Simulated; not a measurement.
C4H9AsCuN⁺, that is Cu(AsMe3)(CN) with one electron fewer. Total charge 1; doublet. Geometry r2SCAN-D4/def2-SVP, that of the neutral singlet; atoms count from 1.

```xyz
16

Cu   -0.014    1.174   -1.964
As    0.002    0.007   -0.010
C     1.743   -0.521    0.682
C    -0.777    0.889    1.541
C    -0.946   -1.692   -0.004
H     1.630   -1.077    1.624
H     2.353    0.377    0.854
H     2.253   -1.152   -0.060
H    -0.234    1.825    1.737
H    -1.828    1.132    1.331
H    -0.718    0.236    2.424
H    -2.003   -1.520   -0.256
H    -0.510   -2.355   -0.765
H    -0.876   -2.169    0.985
C    -0.032    2.123   -3.556
N    -0.044    2.722   -4.562
```

Estimate the Mulliken populations from the PBE0/def2-TZVP orbitals of the program.


| atom | charge (e) | spin (α − β) | d electrons |
| --- | --- | --- | --- |
| Cu1 | 0.12 | 0.91 | 9.42 |
| As2 | 0.64 | -0.02 | – |
| C3 | -0.44 | 0.00 | – |
| C4 | -0.44 | 0.00 | – |
| C5 | -0.44 | 0.00 | – |
| H6 | 0.19 | 0.00 | – |
| H7 | 0.19 | 0.00 | – |
| H8 | 0.19 | 0.00 | – |
| H9 | 0.19 | 0.00 | – |
| H10 | 0.19 | 0.00 | – |
| H11 | 0.19 | 0.00 | – |
| H12 | 0.19 | 0.00 | – |
| H13 | 0.19 | 0.00 | – |
| H14 | 0.19 | 0.00 | – |
| C15 | -0.14 | 0.04 | – |
| N16 | 0.03 | 0.07 | – |
Mulliken values depend strongly on the basis.

Where does the spin sit?

Summed by element: Cu 0.91, As -0.02, C 0.04, H 0.00, N 0.07, of 1 unpaired in all. Largest on single atoms: Cu1 0.91, N16 0.07, C15 0.04.

And the Mayer bond orders between heavy atoms (over 0.3)?

Cu1–As2 0.75 (2.28 Å); Cu1–C15 0.67 (1.85 Å); As2–C3 1.00 (1.95 Å); As2–C4 1.00 (1.95 Å); As2–C5 1.00 (1.95 Å); C15–N16 2.89 (1.17 Å).
